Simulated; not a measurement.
Reaction (redistribution): `CO[SiH](Cl)[GeH3]` + `C[B](F)[GeH3]` → `CO[SiH](C)[GeH3]` + `F[B](Cl)[GeH3]`

Isolated molecules relaxed with PBE0-D4/def2-TZVP; ΔE leaves out vibrations. CCSD(T)/CBS adds triple-zeta CCSD(T) − MP2 to the extrapolated MP2 energy (def2 sets, frozen cores). DFT in def2-TZVPP. For Ge outer-core shells are correlated without core-valence functions, which leaves a few kJ/mol of doubt a bond. Scalar relativity is left out up to krypton. Each species was taken in one conformer, which may not be the lowest.

`CO[SiH](Cl)[GeH3]`:

```xyz
12

C     1.552    1.327    0.348
O     1.416   -0.054    0.089
Si    0.104   -0.925    0.532
Cl    0.644   -2.896    0.392
Ge   -1.760   -0.544   -0.900
H     0.866    1.919   -0.268
H     2.575    1.615    0.103
H     1.367    1.559    1.403
H    -0.227   -0.642    1.956
H    -2.114    0.954   -0.928
H    -2.988   -1.318   -0.395
H    -1.435   -0.995   -2.332
```

`C[B](F)[GeH3]`:

Cartesian coordinates in Å:
```
C 1.367 0.851 0.172
B -0.176 0.668 0.233
F -0.937 1.683 0.631
Ge -1.177 -1.096 -0.271
H 1.734 0.619 -0.834
H 1.701 1.851 0.454
H 1.851 0.116 0.827
H -1.987 -1.632 0.924
H -0.205 -2.205 -0.714
H -2.171 -0.855 -1.423
```

`CO[SiH](C)[GeH3]`:

Cartesian coordinates in Å:
```
C -0.421 0.928 2.128
O -0.482 1.126 0.737
Si 0.453 0.289 -0.332
C 0.111 0.994 -2.018
Ge -0.030 -2.052 -0.252
H -1.077 1.656 2.608
H 0.596 1.071 2.512
H -0.757 -0.078 2.408
H 1.893 0.463 0.033
H 0.725 0.496 -2.773
H -0.939 0.861 -2.288
H 0.340 2.062 -2.037
H 0.163 -2.642 1.158
H 0.905 -2.828 -1.201
H -1.480 -2.347 -0.682
```

`F[B](Cl)[GeH3]`:

Cartesian coordinates in Å:
```
F 0.224 0.843 -2.042
B 0.668 0.288 -0.936
Cl 2.386 -0.049 -0.845
Ge -0.592 -0.176 0.645
H -2.048 0.204 0.342
H -0.125 0.574 1.902
H -0.513 -1.683 0.933
```

| level | ΔE (kJ/mol) | difference from CCSD(T)/CBS |
| --- | --- | --- |
| r2SCAN-D4 | 8.7 | -1.6 |
| r2SCAN0-D4 | 10.4 | 0.1 |
| CAM-B3LYP-D4 | 11.7 | 1.4 |
| ωB97X-V | 10.7 | 0.4 |
| ωB97M-V | 10.3 | 0.0 |
| r2SCAN | 9.0 | -1.3 |
| BHLYP | 14.8 | 4.5 |
| CAM-B3LYP | 12.3 | 2.0 |
| LC-ωPBE | 10.7 | 0.4 |
| CCSD/def2-SVP | -3.0 | -13.3 |
| SCS-MP2/def2-TZVPP | 7.9 | -2.4 |
| HF/def2-QZVPP | 19.1 | 8.8 |
| MP2/def2-QZVPP | 9.0 | -1.3 |
| HF/CBS(def2) | 19.1 | 8.8 |
| MP2/CBS(def2) | 10.5 | 0.2 |
| CCSD/CBS(def2) | 12.7 | 2.4 |
| CCSD(T)/CBS | 10.3 | 0 |

Largest T1 diagnostic among the species: 0.013.

From BLYP to BHLYP (50 % exact exchange), in def2-TZVPP and without D4, ΔE moves by +4.6 kJ/mol. At CCSD(T), def2-SVP lies −15.9 kJ/mol from the extrapolated value and def2-TZVPP −4.0 kJ/mol.

CCSD(T)/CBS has its own doubt, a few kJ/mol and more with outer-core shells, so smaller differences from it don't rank the levels.

Wall-clock times of runs on species here (7 to 15 atoms): PBE0-D4/def2-TZVPP single point (4 runs), 1.2 to 13 s each on 2 to 8 threads; r2SCAN-D4/def2-TZVPP single point (4 runs), 1.6 to 14 s each on 2 to 8 threads; r2SCAN0-D4/def2-TZVPP single point (4 runs), 1.8 to 22 s each on 2 to 8 threads; LC-wPBE/def2-TZVPP single point (2 runs), 2.4 to 17 s each on 2 to 8 threads; MP2/def2-QZVPP single point (4 runs), 4.4 to 27 s each on 2 to 8 threads, plus one NVIDIA H100 GPU for one of the runs; PBE0-D4/def2-TZVP vibrational analysis (3 runs), 53 s to 3 min each on 2 to 8 threads. They ran on AMD EPYC 9R45 or Arm Neoverse V2 (where recorded). Some hosts and some GPUs were shared, and the program was a development build.
